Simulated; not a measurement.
Values are calculated unless marked as measured or tabulated.
Question: The seaborgium ion Sg2+, configuration [Rn] 5f12 6d3 7s1 7p2 (not the ground configuration). Level of theory: Dirac Kohn-Sham, PBEsol, spin-unpolarised, spherical densities, finite nucleus; open shells are shared between the two j in proportion to 2j + 1; Fermi nuclear charge, rms radius 5.97 fm (estimated from 0.836 A^(1/3) + 0.57 fm) (a radial shooting solver on a logarithmic mesh with Libxc functionals). Some entries of the table are withheld. Estimate them.

orbital      occ.  eigenvalue (hartree)  r(max) (bohr)
1s1/2           2             -6067.546       0.006084
2s1/2           2             -1201.828        0.03846
2p1/2           2             -1167.718            (1)
2p3/2           4             -874.9644            (2)
3s1/2           2             -317.8149         0.1098
3p1/2           2                   (3)         0.1005
3p3/2           4                   (4)         0.1218
3d3/2           4             -205.9493        0.09255
3d5/2           6             -193.2069        0.09794
4s1/2           2             -88.74097         0.2432
4p1/2           2             -80.92422         0.2377
4p3/2           4             -61.45880         0.2775
4d3/2           4             -49.20601         0.2636
4d5/2           6             -45.88732         0.2742
4f5/2           6             -29.75569         0.2261
4f7/2           8             -28.80288         0.2306
5s1/2           2             -22.64759         0.4887
5p1/2           2                   (5)         0.4954
5p3/2           4                   (6)         0.5720
5d3/2           4              -8.99448         0.5972
5d5/2           6              -8.21142         0.6199
6s1/2           2              -4.57554         0.9898
6p1/2           2              -3.43964          1.050
5f5/2     5.14286              -2.54052         0.6902
6p3/2           4              -2.40862          1.240
5f7/2     6.85714              -2.39446         0.7038
6d3/2         1.2                   (7)          1.512
6d5/2         1.8                   (8)          1.588
7s1/2           1              -0.99154          2.234
7p1/2    0.666667              -0.72307          2.546
7p3/2     1.33333              -0.57392          3.034

Answer: 
(1) 2p1/2 r(max) (bohr): 0.02596
(2) 2p3/2 r(max) (bohr): 0.03693
(3) 3p1/2 eigenvalue (hartree): -301.4775
(4) 3p3/2 eigenvalue (hartree): -231.5995
(5) 5p1/2 eigenvalue (hartree): -19.27407
(6) 5p3/2 eigenvalue (hartree): -13.93285
(7) 6d3/2 eigenvalue (hartree): -1.10374
(8) 6d5/2 eigenvalue (hartree): -1.01421

Time and hardware: the calculation behind this took 0.24 s of wall time on one thread (processor not recorded).
